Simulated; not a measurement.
The dubnium ion Db14+, configuration [Rn] 5f5. Method: Dirac Kohn-Sham, PBE, spin-unpolarised, spherical densities, finite nucleus; open shells fill j = l - 1/2 first; Fermi nuclear charge, rms radius 5.96 fm (estimated from 0.836 A^(1/3) + 0.57 fm); computed with a radial shooting solver on a logarithmic mesh with Libxc functionals.

X-ray form factor f0, the Fourier transform of the density (f0(0) = 91):

sin(theta)/lambda (1/angstrom)  f0 (electrons)
0.05                                    90.548
0.1                                     89.225
0.15                                    87.126
0.2                                     84.393
0.25                                    81.195
0.3                                     77.711
0.4                                     70.513
0.5                                     63.756
0.6                                     57.869
0.8                                     48.638
1                                       41.737
1.25                                    35.096
1.5                                     29.935
2                                       22.246

Run time: the run behind this took 0.2 s on one thread (processor not recorded).
